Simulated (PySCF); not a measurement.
Al(F)(SiH3)2 (AlFH6Si2), SMILES [SiH3][Al]([F])[SiH3]. Atoms are numbered in the order given.

```xyz
10

Al    -0.3513    -0.2299     0.0284
F     -1.7535    -1.1434     0.1400
Si    -0.4958     1.8306    -1.3002
H      0.8382     2.1770    -1.8824
H     -0.9106     2.9737    -0.4262
H     -1.4838     1.7219    -2.4158
Si     1.6186    -1.0980     1.2104
H      2.4840     0.0263     1.6855
H      2.4447    -1.9311     0.2795
H      1.2550    -1.9440     2.3870
```

Geometry optimised at B3LYP-D3(BJ)/def2-SVP. The structure was generated by enumeration; whether it is a known compound was not checked.

These are PBE/def2-TZVP run with PySCF values and carry that method's errors.

Atomic charges (e):

| atom | Löwdin | meta-Löwdin | IAO |
|---|---|---|---|
| Al1 | -0.02 | 0.70 | 0.80 |
| F2 | -0.02 | -0.50 | -0.54 |
| Si3 | 0.06 | 0.05 | 0.09 |
| H4 | -0.02 | -0.05 | -0.08 |
| H5 | -0.01 | -0.05 | -0.07 |
| H6 | -0.02 | -0.05 | -0.07 |
| Si7 | 0.06 | 0.05 | 0.09 |
| H8 | -0.02 | -0.05 | -0.08 |
| H9 | -0.01 | -0.05 | -0.07 |
| H10 | -0.02 | -0.05 | -0.07 |
